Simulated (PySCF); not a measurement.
A geometry optimisation on In(NCMe)Cl3 (`CC#[N]->[In]([Cl])([Cl])[Cl]`).

Computed with PBE0-D3(BJ)/def2-SVP geometry optimisation, gas phase, def2 core potentials past Kr (PySCF 2.14.0). Start geometry: GFN2-xTB. A driver script takes a list of jobs; this job's settings line and coordinates (Å) are shown.

Input:
```
{"job": {"xc": "PBE0", "basis": "def2-SVP", "d3": "d3bj", "grid": 1, "maxiter": 30, "shake": 0.03, "kind": "geom"}, "charge": 0, "multiplicity": 1}
In     0.060580    -0.074200    -2.602790
N     -0.028990    -0.009300    -0.234390
C     -0.065880    -0.005860     0.890670
C      0.101900     0.003940     2.329850
H     -1.031350    -0.056510     2.677320
H      0.477770     0.916400     2.696250
H      0.574680    -0.882990     2.698960
Cl     2.336530     0.019820    -2.844190
Cl    -1.150330     2.000910    -2.791810
Cl    -1.150250    -1.988960    -2.815450
```

Output:
```
step   0  E = -1702.51460331  max force = 0.091639
step   1  E = -1702.52965026  max force = 0.014349
step   2  E = -1702.53058139  max force = 0.003590
step   3  E = -1702.53079963  max force = 0.001784
step   4  E = -1702.53083141  max force = 0.001371
step   5  E = -1702.53084509  max force = 0.001465
step   6  E = -1702.53083649  max force = 0.001416
step   7  E = -1702.53083952  max force = 0.000848
step   8  E = -1702.53084305  max force = 0.000609
step   9  E = -1702.53084301  max force = 0.000482
step  10  E = -1702.53084291  max force = 0.000429
step  11  E = -1702.53084288  max force = 0.000412
step  12  E = -1702.53084284  max force = 0.000398
optimisation converged
```

Energies in Eh; «max force» is the largest Cartesian gradient component in Eh/bohr.

Question: Give the first gradient maximum in eV/Å.

Answer: With 1 Eh/bohr = 51.422 eV/Å, 4.712 eV/Å.

Question: How much energy does the optimisation release, in kJ/mol?

Answer: E(step 0) − E(last step) = 0.016240 Eh, which is 42.6 kJ/mol.

In short: final energy -1702.53084 Eh after 12 steps; dipole 9.31 D.

Question: Give the final coordinates.

Answer: 0.086 Å rms from the input after alignment:
```
atom  x, y, z in Å
In1    0.1910    0.0422   -2.5450
N2     0.0844    0.0138   -0.2303
C3    -0.0131   -0.0161    0.9166
C4    -0.1423   -0.0561    2.3550
H5    -1.2059   -0.1194    2.6262
H6     0.2893    0.8561    2.7909
H7     0.3857   -0.9359    2.7493
Cl8    2.5163    0.0649   -2.8235
Cl9   -0.9995    2.0212   -2.9133
Cl10  -0.9812   -1.9474   -2.9214
```

Question: Estimate the wall time. Hardware: one thread, AMD EPYC 9R14 (x86_64), shared host with 192 logical CPUs at a one-minute load of 54. And the peak memory of the process?

Answer: About 1.7 min, with 0.55 GiB resident at the peak, the Python interpreter and its libraries included.
Labels such as C1 count atoms from 1, the log's own numbers from 0.
